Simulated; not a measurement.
Valence configurations of neutral meitnerium (all share [Rn]). Calculated with a radial shooting solver on a logarithmic mesh with Libxc functionals: Dirac Kohn-Sham, PBE, spin-unpolarised, spherical densities, point nucleus; open shells fill j = l - 1/2 first. Energies are relative to 5f14 6d7 7s2; eigenvalues in eV.

| valence | E (eV) | e(5f5/2) | e(5f7/2) | e(6d3/2) | e(6d5/2) | e(7p1/2) |
|---|---|---|---|---|---|---|
| 5f14 6d7 7s2 | 0.000 | -51.342 | -46.437 | -6.996 | -4.829 | - |
| 5f14 6d7.5 7s1.5 | 1.666 | -50.707 | -45.803 | -6.606 | -4.483 | - |
| 5f14 6d6 7s2 7p1 | 2.853 | -54.016 | -49.109 | -8.961 | -6.649 | -3.327 |
| 5f14 6d8 7s1 | 3.398 | -50.111 | -45.207 | -6.243 | -4.162 | - |
| 5f14 6d5.5 7s2 7p1.5 | 4.633 | -55.374 | -50.465 | -9.931 | -7.547 | -3.748 |
| 5f14 6d7 7s1 7p1 | 5.759 | -52.615 | -47.710 | -8.108 | -5.887 | -3.086 |
| 5f14 6d5 7s2 7p2 | 6.653 | -56.745 | -51.834 | -10.894 | -8.439 | -4.157 |
| 5f13.5 6d7.5 7s2 | 21.440 | -54.372 | -49.399 | -7.538 | -5.246 | - |
| 5f13.5 6d7 7s2 7p0.5 | 22.957 | -55.744 | -50.769 | -8.564 | -6.200 | -2.921 |
| 5f13 6d7 7s2 7p1 | 47.863 | -60.235 | -55.191 | -10.182 | -7.622 | -3.400 |

A standard periodic table (an extrapolation for this element) lists [Rn] 5f14 6d7 7s2 as the ground configuration; this level of theory agrees among the configurations tried. The energies are those of spherical spin-averaged densities, not of single terms.

Run times: 10 timed runs behind this took 0.22 to 0.24 s of wall time each (median 0.23 s), on one thread (processor not recorded).
